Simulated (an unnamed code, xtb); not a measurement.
# CH2ClISi: which of two structures lies lower

Structure a: `Cl[Si]CI`, a singlet. Structure b: a singlet given by its coordinates. Both are isolated molecules in the gas phase, relaxed with PBE0-D3(BJ)/def2-SVP; the shapes shown needn't be the lowest conformers.

a (Å):

```xyz
6

C    -0.5841    1.4864   -0.5187
Cl   -2.8047    1.3257   -2.5059
I     0.7371    0.7063    0.9954
Si   -1.7811    0.1149   -1.1186
H     0.0446    1.8744   -1.3366
H    -1.1210    2.3424   -0.0787
```

b (Å):

```yaml
atoms:
  - { symbol: C, position_ang: [0.9496, -0.4647, -0.6064] }
  - { symbol: Cl, position_ang: [-1.2733, -0.9385, 1.4118] }
  - { symbol: I, position_ang: [1.6032, 1.3592, 0.4066] }
  - { symbol: Si, position_ang: [-0.8632, 0.1262, -0.3656] }
  - { symbol: H, position_ang: [1.3750, -0.4088, -1.6175] }
  - { symbol: H, position_ang: [1.3362, -1.3188, -0.0341] }
```

Close contacts (Å): C1–I3 2.19, C1–Si4 1.92, Cl2–Si4 2.11, I3–Si4 2.86, C1–H5 1.10, C1–H6 1.10.

Task: Estimate which is lower in electronic energy at CCSD(T)/def2-SVP + ΔMP2/def2-TZVPP, and by roughly how much.

Result: The CCSD(T)/def2-SVP + ΔMP2/def2-TZVPP calculation puts structure b lower, by 22.5 kJ/mol.

The same difference at several levels:

| level | geometry | E(b) − E(a) (kJ/mol) | departure from the last row (kJ/mol) | job, with rough time for the two |
| --- | --- | --- | --- | --- |
| PBE0-D3(BJ)/def2-SVP | PBE0-D3(BJ)/def2-SVP | −20.5 | +2.0 | optimisation, 1.9 min |
| HF/def2-SVP | PBE0-D3(BJ)/def2-SVP | −2.0 | +20.4 | part of the CCSD(T) run |
| MP2/def2-SVP | PBE0-D3(BJ)/def2-SVP | −13.6 | +8.8 | part of the CCSD(T) run |
| CCSD(T)/def2-SVP | PBE0-D3(BJ)/def2-SVP | −9.9 | +12.6 | single point |
| CCSD(T)/def2-SVP + ΔMP2/def2-TZVPP | PBE0-D3(BJ)/def2-SVP | −22.5 |  | single point, 72 s |

HF/def2-SVP finds them nearly level. The largest departure from CCSD(T)/def2-SVP + ΔMP2/def2-TZVPP is that of HF/def2-SVP, 20.4 kJ/mol. A small imaginary or near-zero mode remains, so no thermal terms are given. Levels run at GFN2-xTB geometries aren't shown. The last row adds to CCSD(T) the change of the MP2 difference between the two basis sets, here −12.6 kJ/mol, a large step that makes the value less sure.

The correlated steps freeze 15 core orbitals; the filled d shell of I is correlated, in a basis made for valence electrons. Atoms past krypton carry core potentials in the def2 sets and no spin–orbit term is included. Codes used: unnamed code; the last row on 1 thread of Intel(R) Xeon(R) Processor @ 2.50GHz (Skylake/Cascade Lake) on a shared host.

Timing: 14 timed runs behind this (inputs of 6 atoms) took 0.25 s to 3.9 min of wall time each (median 16 s), on one thread of Intel Xeon at 2.5 GHz (Skylake/Cascade Lake). The machines were shared, and the unnamed code was a development build.
